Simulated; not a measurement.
Relaxation of C₂H₇Al₂Cl (12 atoms, charge 0, multiplicity 1), to a largest force component of 0.02 eV/Å in at most 40 steps.

These are results of UKS B3LYP-D4/STO-3G, not measurements.

```xyz
12
Properties=species:S:1:pos:R:3:forces:R:3
C -1.654 0.233 1.074 0.09 2.84 -1.52
Al -0.016 -0.021 0.054 1.28 1.11 -0.12
Al 1.714 1.736 0.024 0.30 0.38 0.29
C 0.339 -1.703 -0.952 -4.56 0.57 2.81
Cl 0.502 -1.355 -2.690 0.49 0.21 -1.89
H -2.217 1.192 0.662 1.29 -2.18 1.00
H -1.443 0.433 2.140 -0.26 -0.26 -0.22
H -2.322 -0.591 0.941 -0.96 -0.91 0.35
H 1.527 3.115 0.880 0.36 -1.75 -1.21
H 3.100 1.498 -0.756 -1.50 0.45 0.90
H 1.152 -2.233 -0.533 1.80 -1.13 0.14
H -0.606 -2.357 -0.809 1.66 0.67 -0.53
```

Q: Where does it end, and by what steps?

A: It converged. The force dipped under the threshold on the way, but the program's further checks kept it going. Limits of this set-up: minimal basis. After 23 steps the energy has fallen by 1.009 eV; Cl5 moved furthest, 1.06 Å. Joined: Al2–Cl5 (3.09 → 2.49 Å).

```csv
step,energy less start (eV),largest force component (eV/Å),accepted
0,0.0000,4.563,yes
1,-0.7403,1.474,yes
2,-0.8644,0.576,yes
3,-0.8786,0.110,yes
4,-0.8853,0.114,yes
5,-0.8974,0.433,yes
6,-0.9158,0.527,yes
7,-0.9519,0.493,yes
8,-0.9880,0.300,yes
9,-0.9970,0.318,yes
10,-0.9774,0.738,no
11,-1.0062,0.089,yes
12,-1.0079,0.035,yes
13,-0.9965,0.551,no
14,-1.0078,0.068,no
15,-1.0082,0.019,yes
16,-1.0083,0.021,yes
17,-1.0084,0.064,yes
18,-1.0086,0.055,yes
19,-1.0089,0.035,yes
20,-1.0091,0.055,yes
21,-1.0092,0.046,yes
22,-1.0093,0.018,yes
23,-1.0094,0.017,yes
```

```xyz
12
Properties=species:S:1:pos:R:3
C -1.674 0.234 0.871
Al 0.085 0.061 0.114
Al 1.811 1.660 0.011
C 0.387 -1.718 -0.580
Cl -0.269 -0.843 -2.177
H -2.122 1.219 0.678
H -1.649 0.116 1.964
H -2.376 -0.519 0.488
H 1.664 3.052 0.571
H 3.153 1.354 -0.607
H 1.377 -2.110 -0.875
H -0.310 -2.561 -0.424
```

Whether the end is a true minimum wasn't checked by a vibrational analysis.

The run took 100 s on 1 thread of Arm Neoverse V2, with other jobs on the host, peak memory 0.17 GiB.
